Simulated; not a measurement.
`[NH2][Sn][F]` + CH₃SH → `C[S][Sn][F]` + NH₃ at 400 K and 1 bar (ligand exchange at the Sn–N bond).

Isolated molecules relaxed with PBE0-D4/def2-TZVP; ΔE leaves out vibrations. CCSD(T)/CBS is the MP2 limit (def2-TZVPP, def2-QZVPP) plus CCSD(T) − MP2 in def2-TZVPP, frozen cores. This one scheme is used for every species. Elements past krypton have def2 core potentials. For Sn outer-core shells are correlated without core-valence functions, which leaves a few kJ/mol of doubt a bond. One conformer a species, not always the lowest.

```
       species  CCSD(T)/CBS energy (Eh)  H − E (kJ/mol)  S (J/(mol·K))
`[NH2][Sn][F]`               -369.78999            90.9          318.4
         CH₃SH               -438.22835           138.7          269.4
 `C[S][Sn][F]`               -751.53065           134.7          370.2
           NH₃                -56.50880           104.2          203.1
```

H − E and S are ideal-gas, rigid-rotor, harmonic terms from PBE0-D4/def2-TZVP, for one conformer and one mirror image of each species. 1 Eh = 2625.50 kJ/mol, R = 8.31446 J/(mol·K).

Q: By hand: ΔE, ΔH, ΔS and ΔG.

A: ΔE = (-751.53065) + (-56.50880) − (-369.78999) − (-438.22835) = -0.02111 Eh = -55.4 kJ/mol. Δ(H − E) = 134.7 + 104.2 − 90.9 − 138.7 = 9.3, so ΔH = -46.1 kJ/mol. ΔS = 370.2 + 203.1 − 318.4 − 269.4 = -14.5 J/(mol·K). ΔG = -46.1 − 400 × (-14.5)/1000 = -40.3 kJ/mol.

Q: By hand: the equilibrium constant, and the temperature at which ΔG would vanish if ΔH and ΔS stayed fixed.

A: log₁₀ K = −ΔG/(RT ln 10) = 5.3. ΔG = 0 at ΔH/ΔS = 3179 K, far beyond where these terms or the molecules hold.

The number of gas molecules stays the same, so ΔS is small and ΔH decides. A doubt of 5 kJ/mol in ΔE shifts log₁₀ K by 0.7 here. Other conformers and mirror images would add mixing entropy, several J/(mol·K) or more a flexible species. These are equilibria of isolated gas molecules and say nothing of rates. Largest T1 diagnostic: 0.017 (customary marks: 0.02 for closed shells, 0.045 for open ones).

Wall times of runs on species here (4 to 7 atoms): PBE0-D4/def2-TZVPP single point (4 runs), 0.35 to 3.9 s each on 2 to 4 threads; CCSD(T)/def2-TZVPP single point (4 runs), 1.4 s to 2.5 min each on 2 to 4 threads; PBE0-D4/def2-TZVP relaxation (4 runs), 2.4 to 37 s each on 2 to 4 threads; CCSD(T)/def2-QZVPP single point (2 runs), 10 to 14 s each on 2 to 4 threads; MP2/def2-QZVPP single point (2 runs), 3.8 to 21 s each on 2 threads; PBE0-D4/def2-TZVP vibrational analysis (4 runs), 7.5 s to 2.3 min each on 2 to 4 threads. They ran on AMD EPYC 7R13 or Intel Xeon 6975P-C (where recorded). Some hosts were shared, and the program was a development build.
